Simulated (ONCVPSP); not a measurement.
# PBEsol ONCV dataset for Rh (Z = 45), scalar-relativistic all-electron reference.

```
Element                 : Rh (Z = 45)
Generator               : ONCVPSP 4.0.1
Type                    : optimised norm-conserving Vanderbilt (ONCV)
Functional              : PBEsol
Relativity              : scalar-relativistic
Frozen core             : [Ar] 3d10
Valence charge          : 17
Reference configuration : 4s2 4p6 4d7 (charge +2)
Partial waves           : 4s: rc 1.40 bohr, ncon 5, nbas 10, qcut 9.8 1/bohr, 2 projectors, debl 1.1 Ha; 4p: rc 1.45 bohr, ncon 4, nbas 7, qcut 11.8 1/bohr, 2 projectors, debl 2.1 Ha; 4d: rc 1.25 bohr, ncon 4, nbas 9, qcut 8.4 1/bohr, 2 projectors, debl 0.4 Ha; f scattering state at 0.46 Ha: rc 1.50 bohr, ncon 5, nbas 9, qcut 6.5 1/bohr, 2 projectors, debl 3.3 Ha
Local potential         : polynomial inside 1.10 bohr (lpopt 3, dvloc0 0 Ha)
Core correction         : Teter function, fcfact 3.5, rcfact 1.4
```

All-electron outer shells of the reference configuration (PBEsol, scalar-relativistic, ld1.x):

```tsv
shell	level (eV)	outermost node (bohr)	outermost maximum (bohr)
4s	-103.37	0.47	0.88
4p	-71.18	0.47	0.94
4d	-25.74	0.46	1.13
```

(1) Is a potential produced?

## Answers

(1) No. ONCVPSP 4.0.1 stopped with "ERROR pspot: first pseudo wave function has node, program will stop": the optimised pseudo-wave of the first projector has a node, so the radial equation cannot be inverted for a potential. It happened in the s channel.

Time and hardware: the ONCVPSP run behind this lasted 0.25 s of wall time on one thread (processor not recorded).
